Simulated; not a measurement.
Computed with an electronic-structure code on PBE0-D4/def2-TZVP structures; ΔE is electronic, products minus reactants. CCSD(T)/CBS is the MP2 limit (def2-TZVPP, def2-QZVPP) plus CCSD(T) − MP2 in def2-TZVPP, frozen cores. This one scheme is used for every species. Functionals use def2-TZVPP. B3LYP here is the variant with VWN-RPA as its local correlation; programs differ in this. One conformer a species, not always the lowest.

Consider the formal hydrolysis of a B–C bond: `C=C([SiH3])BN` + H₂O → `NBO` + `C=C[SiH3]`.

Question: Is it downhill or uphill in electronic energy at CCSD(T)/CBS, and by how much? (Best estimate.)

Answer: Computed: Downhill: ΔE = -0.96 eV.

Question: What do these levels give: LDA (SPW92), BLYP, B3LYP, RPA@PBE/def2-TZVPP, HF/def2-SVP, MP2/CBS(def2)? (An estimate is asked.)

Answer: The calculation gave: LDA (SPW92) -1.00, BLYP -1.13, B3LYP -1.13, RPA@PBE/def2-TZVPP -0.99, HF/def2-SVP -1.33, MP2/CBS(def2) -0.94 eV.

Largest T1 diagnostic among the species: 0.013.

At CCSD(T), def2-SVP lies −0.22 eV from the extrapolated value and def2-TZVPP −0.03 eV. In def2-TZVPP, CCSD(T) changes the Hartree–Fock value by +0.24 eV (the triples alone add +0.04 eV) and MP2 changes it by +0.26 eV. The D4 term adds +0.11 eV with B3LYP and +0.06 eV with PBE0; it sums over pairs of atoms, weighted by their polarisabilities, and B3LYP, whose exchange is more repulsive, gets the larger term.

Wall-clock times of runs on species here (3 to 13 atoms): CCSD(T)/def2-SVP single point (4 runs), 0.15 to 6 s each; PBE0-D4/def2-TZVP vibrational analysis (4 runs), 0.8 s to 3.3 min each. They ran on 2 to 4 threads of Arm Neoverse V1 (where recorded). Some hosts were shared, and the program was a development build.
